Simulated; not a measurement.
System: GeAsH₄, charge 0, doublet. GeAsH4 (SMILES [GeH2][AsH2], doublet).
B3LYP-D3(BJ)/def2-TZVP minimum from the program:
```
Ge
H 1 1.5552
H 1 1.5552 2 106.87
As 1 2.4466 2 108.08 3 -116.12
H 4 1.5240 1 94.49 2 -75.65
H 4 1.5240 5 93.00 1 94.75
```
Charge 0, spin multiplicity 2.

Total energies in aug-cc-pVDZ, 13 correlated electrons, 28 frozen orbitals. Open shells are spin-unrestricted; no spin-orbit coupling. Correlated methods leave the cores frozen (noble-gas shells, and filled d and f shells in the p block). No relativity.

```json
[
 {"method": "HF", "program": "unnamed code", "energy (Eh)": "-4311.80674", "minus CCSDT(Q) (mEh)": "260.05"},
 {"method": "MP2", "program": "unnamed code", "energy (Eh)": "-4312.01404", "minus CCSDT(Q) (mEh)": "52.75"},
 {"method": "CCSD", "program": "unnamed code", "energy (Eh)": "-4312.05695", "minus CCSDT(Q) (mEh)": "9.84"},
 {"method": "CCSD(T)", "program": "unnamed code", "energy (Eh)": "-4312.06504", "minus CCSDT(Q) (mEh)": "1.75"},
 {"method": "CCSDT(Q)", "program": "unnamed code", "energy (Eh)": "-4312.06679", "minus CCSDT(Q) (mEh)": "0.00"}
]
```

Rough core times of the program's runs on a shared machine: CCSD(T) under 20 s, CCSDT(Q) 10 min.
